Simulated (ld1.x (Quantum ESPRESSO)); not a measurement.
# Configuration tests for strontium (RRKJ)

| Quantity | Value |
| --- | --- |
| Element | Sr (Z = 38) |
| Generator | ld1.x (Quantum ESPRESSO) 7.5 |
| Type | norm-conserving RRKJ (Kleinman–Bylander form) |
| Functional | PBE |
| Relativity | scalar-relativistic |
| Frozen core | [Ar] 3d10 |
| Valence charge | 10 |
| Reference configuration | 4s2 4p6 4d0 5s1.75 5p0 (charge +0.25) |
| Partial waves | 4s (bound): rc 1.30 bohr; 4p (bound): rc 1.75 bohr; 4d (bound, empty): rc 3.10 bohr |
| Local potential | all-electron potential smoothed inside 2.15 bohr (lloc = -1) |
| Core correction | a·sin(br)/r model core inside 1.58 bohr |
| rho0 | 0.01 |

Occupied shells without a wave of their own: 5s. They enter only through the test configuration that unscreens the potential, and ld1.x also counts them in the model core charge.

Energies are relative to the spin-unpolarised reference configuration 4s2 4p6 4d0 5s1.75 5p0; without spin polarisation the order of configurations can differ from experiment.

ld1.x takes every shell without a wave as core, so the model core holds the 5s electrons as well and exchange and correlation see them twice. This cancels in the reference configuration, but the file is broken for other ones, and its errors say nothing about a proper core correction.

```json
{"valence configuration": "4s2 4p6 4d0 5s2 5p0", "charge": "0", "ΔE all-electron (eV)": "-1.024", "error AE − PS (meV)": "-28"}
{"valence configuration": "4s2 4p6 4d0 5s1 5p0", "charge": "+1", "ΔE all-electron (eV)": "4.861", "error AE − PS (meV)": "+6.2"}
{"valence configuration": "4s2 4p6 4d0 5s0 5p0", "charge": "+2", "ΔE all-electron (eV)": "15.868", "error AE − PS (meV)": "-201"}
{"valence configuration": "4s2 4p6 4d0 5s1 5p1", "charge": "0", "ΔE all-electron (eV)": "1.276", "error AE − PS (meV)": "-5.6"}
{"valence configuration": "4s2 4p6 4d1 5s0 5p0", "charge": "+1", "ΔE all-electron (eV)": "6.625", "error AE − PS (meV)": "-17"}
{"valence configuration": "4s2 4p6 4d0 5s1.5 5p0", "charge": "+0.5", "ΔE all-electron (eV)": "1.315", "error AE − PS (meV)": "+16"}
{"valence configuration": "4s2 4p6 4d1 5s1 5p0", "charge": "0", "ΔE all-electron (eV)": "1.301", "error AE − PS (meV)": "+51"}
```

Note: ghost state, extra bound levels that the all-electron valence spectrum of the same l lacks: p at -528.6 eV. A true bound ghost makes a file unfit for plane-wave use.

Timing: the calculation behind this took 1.4 s on one thread (processor not recorded).
